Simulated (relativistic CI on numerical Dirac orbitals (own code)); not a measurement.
Radial parameters of Fl XXIV

These numbers are calculated, not measured: Dirac-Coulomb-Breit CI, KLI orbitals optimised for each configuration, QED by a radiative potential, unscaled Slater integrals (own radial code, finite nucleus).

Slater integrals F^k, G^k are unscaled and averaged over j, outside the closed core [Xe] 4f14 5d10 6p6; ζ comes from projecting the Hamiltonian with its Breit term on Σ l·s of the shell.

- 5f5 6s2: F^2(5f,5f) = 170360, F^4(5f,5f) = 115730, F^6(5f,5f) = 87048, ζ(5f) = 20779 cm⁻¹; <r>(5f) = 0.5993, <r^2>(5f) = 0.4091 (bohr units).
- 5f7: F^2(5f,5f) = 169150, F^4(5f,5f) = 114850, F^6(5f,5f) = 86355, ζ(5f) = 20348 cm⁻¹; <r>(5f) = 0.6038, <r^2>(5f) = 0.4154 (bohr units).
- 5f6 6s: F^2(5f,5f) = 169760, F^4(5f,5f) = 115290, F^6(5f,5f) = 86702, ζ(5f) = 20563, G^3(5f,6s) = 63844 cm⁻¹; <r>(5f) = 0.6016, <r^2>(5f) = 0.4123, <r>(6s) = 0.7958, <r^2>(6s) = 0.7024 (bohr units).

Averages of the first 7 configurations, taken without configuration mixing, which lowers the lowest level and can move excited configurations by several eV; other configurations of the list can lie among them:

| Configuration | Parity | States | Average energy above the lowest level (eV) |
| --- | --- | --- | --- |
| 5f5 6s2 | odd | 2002 | 30.9 |
| 5f7 | odd | 3432 | 94.5 |
| 5f6 6s | even | 6006 | 61.3 |
| 5f6 7s | even | 6006 | 345.1 |
| 5f4 6s2 7s | even | 2002 | 288.0 |
| 5f5 6s 7s | odd | 8008 | 315.1 |
| 5f3 6s2 7s2 | odd | 364 | 555.5 |

Time and hardware: the calculation behind this needed 1.7 s on one thread (processor not recorded).
